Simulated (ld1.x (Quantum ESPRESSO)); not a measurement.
## Building the PAW potential for Ne (Z = 10) (LDA (PZ), non-relativistic).

ld1.x (Quantum ESPRESSO) 7.5 input, shortened:

```
&input
   title='Ne', zed=10., rel=0, dft='PZ', iswitch=3,
   config='[Ne] 3d-2'
 /
 &inputp
   pseudotype=3, lpaw=.true., tm=.true., lloc=-1, rcloc=1.25,
   nlcc=.true., new_core_ps=.true.,
   which_augfun='BESSEL', rmatch_augfun=0.65
 /
5
2S  1  0   2.00   0.00  0.70  0.80  0.0
2S  1  0   0.00   0.30  0.70  0.80  0.0
2P  2  1   6.00   0.00  1.35  1.60  0.0
2P  2  1   0.00   2.40  1.35  1.60  0.0
3D  3  2  -2.00   0.25  1.30  1.75  0.0
 &test
   configts(1)='2s2 2p6'
 /
```

All-electron outer shells of the reference configuration (LDA (PZ), non-relativistic, ld1.x):

| shell | level (eV) | outermost node (bohr) | outermost maximum (bohr) |
| --- | --- | --- | --- |
| 2s | -35.99 | 0.22 | 0.69 |
| 2p | -13.54 | – | 0.62 |

(1) Estimate the cutoffs (Ry, on a coarse ladder) from which the occupation-weighted sum of valence levels, in a spherical-Bessel basis at the reference potential, stays within 10 and 1 mRy of its value at 400 Ry.

(2) What does a ghost test show?

(3) Is the overlap operator S = 1 + Σ q|β⟩⟨β| positive definite (Bessel basis up to 400 Ry)?

(4) Which valence shell sets the plane-wave cutoff?

(5) Tests: 2s2 2p5; 2s2 2p4; 2s2 2p3; 2s2 2p5.5; 2s1 2p6; 2s2 2p2. Which has the largest error in its energy relative to the reference configuration, and how large is it?

## Answers

(1) 40 Ry and 80 Ry.

(2) No extra level below or beside the all-electron valence levels (s, p, d, f tested).

(3) Yes: its lowest eigenvalue is 0.20 (p channel).

(4) 2s: its level needs 60 Ry to come within 1 mRy, against 30 Ry for 2p.

(5) 2s2 2p2, with +507 meV (all-electron minus pseudo) on +228.30 eV.

Run time: the calculation behind this took 1.1 s of wall time on one thread (processor not recorded).
